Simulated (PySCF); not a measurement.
Ranking problems on computed properties.

Each SMILES stands for a single optimised conformer of the isolated species, non-relativistic unless stated. Electronic properties by PySCF.

The conformers computed, where there is a choice (atom-mapped SMILES and torsion angles):
- `[CH3:1][S:2]/[CH:3]=[CH:4]\[O:5][C:6]([F:7])([F:8])[F:9]`: C1–S2–C3–C4 180°, C3–C4–O5–C6 172°, C4–O5–C6–F7 -179°
- `[CH:1]#[C:2][C@@H:3]([SiH3:4])[C@H:5]([CH3:6])[SiH3:7]`: C2–C3–C5–C6 -172°
- `[CH2:1]=[CH:2][SiH2:3][Si@H:4]([Cl:5])[CH2:6][F:7]`: C1–C2–Si3–Si4 -108°, C2–Si3–Si4–Cl5 -143°, Si3–Si4–C6–F7 -49°
- `[F:1][C:2]([F:3])([F:4])[CH2:5][NH:6][CH:7]1[CH2:8][CH2:9]1`: F1–C2–C5–N6 76°, C2–C5–N6–C7 -65°, C5–N6–C7–C8 164°
- `[CH3:1][CH:2]([CH3:3])[SiH2:4][C:5]#[C:6][SiH3:7]`: C1–C2–Si4–C5 61°
- `[CH2:1]=[CH:2][CH2:3]/[C:4]([SiH3:5])=[CH:6]/[SiH3:7]`: C1–C2–C3–C4 116°, C2–C3–C4–Si5 69°
- `[SiH3:1]/[CH:2]=[C:3](/[SiH3:4])[CH:5]1[CH2:6][CH2:7]1`: C2–C3–C5–C6 -132°
- `[CH2:1]=[C:2]([CH3:3])[SiH:4]1[CH2:5][SiH2:6][CH2:7]1`: C1–C2–Si4–C5 132°
- `[CH2:1]=[CH:2][Si@@H:3]([Cl:4])[SiH2:5][CH2:6][F:7]`: C1–C2–Si3–Cl4 -139°, C2–Si3–Si5–C6 127°, Si3–Si5–C6–F7 -50°
- `[SiH3:1]/[CH:2]=[CH:3]/[SiH2:4][CH:5]1[CH2:6][CH2:7]1`: C2–C3–Si4–C5 -10°, C3–Si4–C5–C6 83°
- `[CH3:1][O:2]/[C:3](=[CH:4]/[Cl:5])[CH2:6][SiH3:7]`: C1–O2–C3–C4 2°, O2–C3–C6–Si7 85°
- `[F:1][CH:2]([F:3])[SiH2:4][Si:5]([SiH3:6])([SiH3:7])[Cl:8]`: F1–C2–Si4–Si5 49°, C2–Si4–Si5–Si6 55°

Question: Rank by static isotropic polarisability, lowest first (PBE0/def2-SVPD at GFN2-xTB geometries).
A. `C(C)([SiH2]C#C[SiH3])C`
B. `FC(F)(F)CNC1CC1`
C. `C=C[SiH2][Si@H](Cl)CF`
D. `C#C[C@@H]([SiH3])[C@H](C)[SiH3]`
E. `CS/C=C\OC(F)(F)F`

Answer: B (68.4 au), E (80.5 au), C (107.4 au), D (112.5 au), A (115.6 au).

Question: Rank by HOMO–LUMO gap, lowest first (PBE0/def2-SVPD at GFN2-xTB geometries).
A. `C=CC/C([SiH3])=C/[SiH3]`
B. `C=C[SiH2][Si@H](Cl)CF`
C. `CC(C)[SiH2]C#C[SiH3]`
D. `C#C[C@@H]([SiH3])[C@H](C)[SiH3]`

Answer: A (6.48 eV), B (6.88 eV), C (7.34 eV), D (7.59 eV).

Q: By how much do the two ends of that ranking differ?

A: By 1.11 eV, between `C#C[C@@H]([SiH3])[C@H](C)[SiH3]` and `C=CC/C([SiH3])=C/[SiH3]`.

Question: Rank by lowest triplet excitation (Tamm–Dancoff), lowest first (TDA PBE0/def2-SVPD at GFN2-xTB geometries).
A. `FC(F)(F)CNC1CC1`
B. `C=C[SiH2][Si@H](Cl)CF`
C. `CS/C=C\OC(F)(F)F`
D. `CC(C)[SiH2]C#C[SiH3]`
E. `[C@@H](C#C)([C@H](C)[SiH3])[SiH3]`

Answer: C (3.69 eV), B (4.21 eV), D (4.62 eV), E (5.28 eV), A (5.95 eV).

Q: Give the two extremes of that set in kJ/mol.

A: `CS/C=C\OC(F)(F)F`: 356 kJ/mol; `FC(F)(F)CNC1CC1`: 574 kJ/mol.

Question: Rank by HOMO energy, highest first (PBE0/def2-SVPD at GFN2-xTB geometries).
A. `C=CC/C([SiH3])=C/[SiH3]`
B. `CS/C=C\OC(F)(F)F`
C. `[SiH3]/C=C(/[SiH3])C1CC1`
D. `CC(C)[SiH2]C#C[SiH3]`
E. `C#C[C@@H]([SiH3])[C@H](C)[SiH3]`
F. `FC(F)(F)CNC1CC1`

Answer: B (-6.44 eV), F (-6.64 eV), C (-7.17 eV), E (-7.30 eV), A (-7.46 eV), D (-7.84 eV).

Q: Give the two extremes of that set in hartree.

A: `CC(C)[SiH2]C#C[SiH3]`: -0.288 Eh; `CS/C=C\OC(F)(F)F`: -0.237 Eh.

Question: Rank by smallest rotational constant, highest first (GFN2-xTB).
A. `C=CC/C([SiH3])=C/[SiH3]`
B. `CO/C(=C/Cl)C[SiH3]`
C. `C([SiH2][Si]([SiH3])([SiH3])Cl)(F)F`
D. `[SiH3]/C=C/[SiH2]C1CC1`
E. `[SiH2]1C[SiH](C1)C(C)=C`
F. `C=C[Si@@H](Cl)[SiH2]CF`
G. `C(C(F)(F)F)NC1CC1`

Answer: E (1.030 GHz), G (0.953 GHz), B (0.848 GHz), A (0.769 GHz), F (0.683 GHz), D (0.624 GHz), C (0.535 GHz).

Q: Give the two extremes of that set in cm⁻¹.

A: `FC(F)[SiH2][Si]([SiH3])([SiH3])Cl`: 0.0179 cm⁻¹; `C=C(C)[SiH]1C[SiH2]C1`: 0.0343 cm⁻¹.

Question: Rank by dipole moment, highest first (PBE0/def2-SVPD at GFN2-xTB geometries).
A. `FC(F)(F)CNC1CC1`
B. `C#C[C@@H]([SiH3])[C@H](C)[SiH3]`
C. `C=C[SiH2][Si@H](Cl)CF`
D. `S(/C=C\OC(F)(F)F)C`

Answer: D (4.05 D), A (1.49 D), C (0.87 D), B (0.68 D).

Run times: 12 timed runs behind this (inputs of 14 to 19 atoms) took 38 s to 1.7 min of wall time each (median 60 s), on one thread of various Arm Neoverse and Intel Xeon processors. The hosts were shared with other jobs, which can slow a run.
